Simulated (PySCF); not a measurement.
Several structures and their simulated spectra, in scrambled order.

A. SMILES C1=C(C(F)(F)F)C1(F)F
B. `F/C=C(\F)C(F)=C(F)F`
C. SMILES O=C(OC)[Si](C)([SiH3])[SiH3]
D. SMILES C1(F)=C(F)C(F)(F)[C@@H]1F

Spectrum 1. $^{1}$H NMR (400 MHz, computed): δ 3.90 (s, 3H), 3.57 (s, 6H), 0.46 (s, 3H). $^{13}$C{$^{1}$H} NMR (computed): δ 192.1 (C), 52.2 (CH3), -4.1 (CH3).

Spectrum 2. $^{1}$H NMR (400 MHz, computed): δ 7.04 (m, 1H). $^{13}$C{$^{1}$H} NMR (computed): δ 166.1 (C), 148.3 (C), 145.0 (CH), 131.9 (C).

Spectrum 3. $^{1}$H NMR (400 MHz, computed): δ 5.65 (m, 1H). $^{13}$C{$^{1}$H} NMR (computed): δ 150.0 (C), 143.2 (C), 121.9 (C), 95.7 (CH).

Spectrum 4. $^{1}$H NMR (400 MHz, computed): δ 8.12 (m, 1H). $^{13}$C{$^{1}$H} NMR (computed): δ 142.1 (C), 139.8 (CH), 127.8 (C), 104.2 (C).

All values are calculated (PySCF 2.14): geometry: GFN2-xTB, NMR shieldings at PBE0/pcSseg-1/GIAO. Relativity neglected, rapidly exchanging positions averaged, no solvent, one conformer.

Scale: $^{1}$H and $^{13}$C vs TMS (reference shieldings calculated alike). Splittings of carbon signals by F and P are missing where no couplings were computed. Where no couplings were computed, multiplicities follow the n + 1 count of equivalent neighbours, and m marks all less simple cases (inequivalent or close neighbours, rings, F or P nearby). Shifts are as computed. Against solution values, carbons near 30 ppm lie about +3 ppm off and those near 130 ppm about +5 ppm. Of 1309 compounds with measured shifts, 239 miss one by over three times the rms of a fit or turn the order of signals round; such compounds aren't used in these exercises.

Task: Match each spectrum to its structure.

Result: 1–C, 2–B, 3–D, 4–A.

- Spectrum 1 (C): 3 $^{13}$C signals; δC 52.2 is a methyl carbon bonded to O; δC -4.1 is a methyl carbon bonded to Si.
- Spectrum 2 (B): 4 $^{13}$C signals; δC 148.3 is a fully substituted alkene carbon; δC 145.0 is an alkene CH.
- Spectrum 3 (D): 4 $^{13}$C signals; δC 150.0 is a fully substituted alkene carbon; δC 143.2 is a fully substituted alkene carbon.
- Spectrum 4 (A): 4 $^{13}$C signals; δC 142.1 is a fully substituted alkene carbon; δC 139.8 is an alkene CH.

Time and hardware: 4 timed runs behind this (PBE0/pcSseg-1 NMR shielding; inputs of 10 to 20 atoms) needed 16 to 42 s of wall time each, on one thread of various Arm Neoverse and Intel Xeon processors. The hosts were shared with other jobs, which can slow a run.
